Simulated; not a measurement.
All-electron atom: the uranium ion U+ in [Rn] 5f4 7s1 (not the ground configuration).

Method: scalar-relativistic Kohn-Sham, r2SCAN, spin-unpolarised, spherical densities, finite nucleus; meta-GGA in the generalised Kohn-Sham scheme; Fermi nuclear charge, rms radius 5.8571 fm; computed with a radial shooting solver on a logarithmic mesh with Libxc functionals.

Energy parts (hartree):
total: -27964.4506
kinetic: 32843.4247
electron-nucleus: -70738.1879
Hartree: 10402.4116
exchange-correlation: -472.0989

Orbitals (lengths in bohr, moments of r in powers of bohr):
[
 {"orbital": "1s", "occ.": "2", "eigenvalue (hartree)": "-4264.877", "<1/r>": "122.6"},
 {"orbital": "2s", "occ.": "2", "eigenvalue (hartree)": "-798.8771", "<1/r>": "28.91"},
 {"orbital": "2p", "occ.": "6", "eigenvalue (hartree)": "-664.0646", "<1/r>": "24.15"},
 {"orbital": "3s", "occ.": "2", "eigenvalue (hartree)": "-202.3068", "<1/r>": "10.67"},
 {"orbital": "3p", "occ.": "6", "eigenvalue (hartree)": "-164.7399", "<1/r>": "9.328"},
 {"orbital": "3d", "occ.": "10", "eigenvalue (hartree)": "-131.9669", "<1/r>": "8.645"},
 {"orbital": "4s", "occ.": "2", "eigenvalue (hartree)": "-51.92382", "<1/r>": "4.649"},
 {"orbital": "4p", "occ.": "6", "eigenvalue (hartree)": "-39.60620", "<1/r>": "4.097"},
 {"orbital": "4d", "occ.": "10", "eigenvalue (hartree)": "-27.11108", "<1/r>": "3.698"},
 {"orbital": "4f", "occ.": "14", "eigenvalue (hartree)": "-13.88787", "<1/r>": "3.351"},
 {"orbital": "5s", "occ.": "2", "eigenvalue (hartree)": "-11.62525", "<1/r>": "2.084"},
 {"orbital": "5p", "occ.": "6", "eigenvalue (hartree)": "-7.83301", "<1/r>": "1.802"},
 {"orbital": "5d", "occ.": "10", "eigenvalue (hartree)": "-3.78718", "<1/r>": "1.493"},
 {"orbital": "5f", "occ.": "4", "eigenvalue (hartree)": "-0.23200", "<1/r>": "0.8703"},
 {"orbital": "6s", "occ.": "2", "eigenvalue (hartree)": "-1.92245", "<1/r>": "0.8806"},
 {"orbital": "6p", "occ.": "6", "eigenvalue (hartree)": "-1.02856", "<1/r>": "0.6982"},
 {"orbital": "7s", "occ.": "1", "eigenvalue (hartree)": "-0.31156", "<1/r>": "0.3152"}
]

The highest occupied level is 5f at -6.313 eV. The density falls to 0.001 e/bohr^3 at r = 4.71 bohr.

The calculation behind this took 0.18 s of wall time on one thread (processor not recorded).
